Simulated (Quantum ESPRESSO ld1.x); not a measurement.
Species: the nobelium ion No+. Configuration: [Rn] 5f14 6d0.5 7s0.5 (fractional occupations, a model configuration).

All-electron calculation, scalar-relativistic Kohn-Sham, LDA (Slater exchange, Perdew-Zunger correlation), spin-polarised, spherical densities, point nucleus; open shells are filled with parallel spins first. Program: ld1.x of Quantum ESPRESSO 7.5.

Energy parts (eV):
total: -995244.4
kinetic: 1238262.0
electron-nucleus: -2582691.7
Hartree: 364281.1
exchange-correlation: -15095.8

Orbitals (lengths in bohr, moments of r in powers of bohr; <r^-3> diverges for s and p1/2; r(max) is where P^2 peaks):
orbital  occ.  eigenvalue (eV)      <r^2>  <r^-3>  r(max)
1s up       1          -150372  0.0001916       -  0.0066
1s down     1          -150372  0.0001916       -  0.0066
2s up       1         -29301.2   0.002826       -   0.041
2s down     1         -29301.2   0.002826       -   0.041
2p up       3         -23255.3   0.002708   74790   0.036
2p down     3         -23255.3   0.002708   74790   0.036
3s up       1         -7632.96    0.01819       -   0.116
3s down     1         -7632.96    0.01819       -   0.116
3p up       3         -5995.82    0.02053   18910   0.122
3p down     3         -5995.82    0.02053   18910   0.122
3d up       5         -4813.71    0.01728    1885   0.101
3d down     5         -4813.71    0.01728    1885   0.101
4s up       1         -2057.39    0.08224       -   0.259
4s down     1         -2057.39    0.08224       -   0.259
4p up       3         -1526.03    0.09955    5248   0.282
4p down     3         -1526.03    0.09955    5248   0.282
4d up       5         -1075.85     0.1075   486.0   0.284
4d down     5         -1075.85     0.1075   486.0   0.284
4f up       7         -626.086     0.1006   112.7   0.242
4f down     7         -626.082     0.1006   112.7   0.242
5s up       1         -480.809     0.3312       -   0.523
5s down     1         -480.807     0.3312       -   0.523
5p up       3         -308.971     0.4330    1387   0.589
5p down     3         -308.970     0.4330    1387   0.589
5d up       5         -153.178     0.5825   108.1   0.654
5d down     5         -153.175     0.5824   108.1   0.654
5f up       7         -12.6414      1.404   13.13   0.786
5f down     7         -12.5799      1.384   13.20   0.786
6s up       1         -71.0369      1.622       -    1.09
6s down     1         -70.9681      1.618       -    1.09
6p up       3         -32.6378      2.778   194.9    1.35
6p down     3         -32.4492      2.755   196.5    1.35
6d up     0.5          -6.2915      11.15   4.000    2.26
6d down     0          -5.7273      11.24   4.159    2.21
7s up     0.5         -10.2011      12.80       -    2.92
7s down     0          -9.5223      12.96       -    2.90

The highest occupied level is 6d up at -6.291 eV. The configuration is held as typed, so some empty levels lie below it. Summed over all electrons, <r^2> = 64.01 bohr^2, which gives a Langevin (diamagnetic) susceptibility term of -50.7 x 10^-6 cm^3/mol. The density falls to 0.001 e/bohr^3 at r = 4.18 bohr. Spin moment in Bohr magnetons: 1.

Time and hardware: the calculation behind this took 2.5 s (wall time) on one thread (processor not recorded).
